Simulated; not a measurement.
Values are calculated unless marked as measured or tabulated.
Cf38+, 60 electrons, occupied as [Kr] 4d10 4f14 (the NIST ground configuration).

Level of theory: Dirac Kohn-Sham, PBE, spin-unpolarised, spherical densities, point nucleus (a radial shooting solver on a logarithmic mesh with Libxc functionals).

Energy parts (hartree):
total: -32373.4567
kinetic: 41496.0859
electron-nucleus: -82278.3349
Hartree: 8897.5835
exchange-correlation: -488.7911

Orbitals (lengths in bohr, moments of r in powers of bohr; <r^-3> diverges for s and p1/2):
[
 {"orbital": "1s1/2", "occ.": "2", "eigenvalue (hartree)": "-5026.495", "<r>": "0.01237", "<r^2>": "0.0002170", "<r^-3>": "-", "small-component weight": "1.49e-01"},
 {"orbital": "2s1/2", "occ.": "2", "eigenvalue (hartree)": "-1000.311", "<r>": "0.05104", "<r^2>": "0.003162", "<r^-3>": "-", "small-component weight": "3.55e-02"},
 {"orbital": "2p1/2", "occ.": "2", "eigenvalue (hartree)": "-967.8038", "<r>": "0.04096", "<r^2>": "0.002148", "<r^-3>": "-", "small-component weight": "3.56e-02"},
 {"orbital": "2p3/2", "occ.": "4", "eigenvalue (hartree)": "-773.7707", "<r>": "0.05205", "<r^2>": "0.003305", "<r^-3>": "44630", "small-component weight": "2.92e-02"},
 {"orbital": "3s1/2", "occ.": "2", "eigenvalue (hartree)": "-291.5363", "<r>": "0.1331", "<r^2>": "0.02046", "<r^-3>": "-", "small-component weight": "1.23e-02"},
 {"orbital": "3p1/2", "occ.": "2", "eigenvalue (hartree)": "-276.8816", "<r>": "0.1246", "<r^2>": "0.01826", "<r^-3>": "-", "small-component weight": "1.23e-02"},
 {"orbital": "3p3/2", "occ.": "4", "eigenvalue (hartree)": "-231.2147", "<r>": "0.1444", "<r^2>": "0.02425", "<r^-3>": "11440", "small-component weight": "1.04e-02"},
 {"orbital": "3d3/2", "occ.": "4", "eigenvalue (hartree)": "-208.8720", "<r>": "0.1239", "<r^2>": "0.01801", "<r^-3>": "2053", "small-component weight": "1.03e-02"},
 {"orbital": "3d5/2", "occ.": "6", "eigenvalue (hartree)": "-199.9482", "<r>": "0.1296", "<r^2>": "0.01958", "<r^-3>": "1519", "small-component weight": "9.85e-03"},
 {"orbital": "4s1/2", "occ.": "2", "eigenvalue (hartree)": "-109.2215", "<r>": "0.2851", "<r^2>": "0.09183", "<r^-3>": "-", "small-component weight": "4.69e-03"},
 {"orbital": "4p1/2", "occ.": "2", "eigenvalue (hartree)": "-102.4925", "<r>": "0.2820", "<r^2>": "0.09058", "<r^-3>": "-", "small-component weight": "4.58e-03"},
 {"orbital": "4p3/2", "occ.": "4", "eigenvalue (hartree)": "-89.83469", "<r>": "0.3178", "<r^2>": "0.1145", "<r^-3>": "3245", "small-component weight": "3.89e-03"},
 {"orbital": "4d3/2", "occ.": "4", "eigenvalue (hartree)": "-79.39073", "<r>": "0.3100", "<r^2>": "0.1104", "<r^-3>": "560.0", "small-component weight": "3.69e-03"},
 {"orbital": "4d5/2", "occ.": "6", "eigenvalue (hartree)": "-77.06901", "<r>": "0.3200", "<r^2>": "0.1173", "<r^-3>": "403.8", "small-component weight": "3.53e-03"},
 {"orbital": "4f5/2", "occ.": "6", "eigenvalue (hartree)": "-63.40021", "<r>": "0.2990", "<r^2>": "0.1029", "<r^-3>": "106.2", "small-component weight": "3.22e-03"},
 {"orbital": "4f7/2", "occ.": "8", "eigenvalue (hartree)": "-62.73858", "<r>": "0.3036", "<r^2>": "0.1058", "<r^-3>": "98.80", "small-component weight": "3.15e-03"}
]

The highest occupied level is 4f7/2 at -1707.2 eV. For comparison, the ionisation energy in NIST's Atomic Spectra Database is 1620 eV (theoretical). In exact Kohn-Sham theory the highest level is minus the ionisation energy, but local and semilocal functionals leave it too shallow, through self-interaction and a potential that decays too fast; potentials with the right tail come closer.

Run time: the calculation behind this took 0.12 s of wall time on one thread (processor not recorded).
